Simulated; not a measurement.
Lv0.9+, configuration [Rn] 5f14 6d10 7s1.1 7p4 (fractional occupations, a model configuration).

All-electron calculation, non-relativistic Kohn-Sham, SCAN, spin-unpolarised, spherical densities, point nucleus; meta-GGA in the generalised Kohn-Sham scheme; relativity is left out, which matters for an element this heavy. Program: a radial shooting solver on a logarithmic mesh with Libxc functionals.

Energy parts (hartree):
part                        energy
total                  -44493.8012
kinetic                 44486.9030
electron-nucleus      -105294.6644
Hartree                 16949.8329
exchange-correlation     -635.8727

Orbitals (lengths in bohr, moments of r in powers of bohr; <r^-3> diverges for s and p1/2):
orbital  occ.  eigenvalue (hartree)  <r^-3>   <1/r>       <r^4>
1s          2             -5979.070       -   115.4   1.287e-07
2s          2             -1088.982       -   27.66  0.00001940
2p          6             -1061.317   57980   27.70  0.00001188
3s          2             -298.2643       -   11.12   0.0005813
3p          6             -283.9290   13760   11.09   0.0004937
3d         10             -257.1540    2562   11.06   0.0003015
4s          2             -86.99136       -   5.277    0.009514
4p          6             -79.81235    3971   5.206    0.009369
4d         10             -66.34909   698.6   5.081    0.008745
4f         14             -47.47056   200.8   4.911    0.006814
5s          2             -22.89338       -   2.630      0.1286
5p          6             -19.66313    1145   2.550      0.1424
5d         10             -13.77773   183.7   2.385      0.1793
5f         14              -6.16136   42.34   2.086      0.3026
6s          2              -4.57842       -   1.231       2.194
6p          6              -3.43370   247.4   1.146       2.928
6d         10              -1.55322   30.01  0.9489       6.674
7s        1.1              -0.69698       -  0.4964       73.46
7p          4              -0.43862   29.52  0.4225       140.1

The highest occupied level is 7p at -11.935 eV. The density falls to 0.001 e/bohr^3 at r = 4.80 bohr.

The calculation behind this took 0.16 s on one thread (processor not recorded).
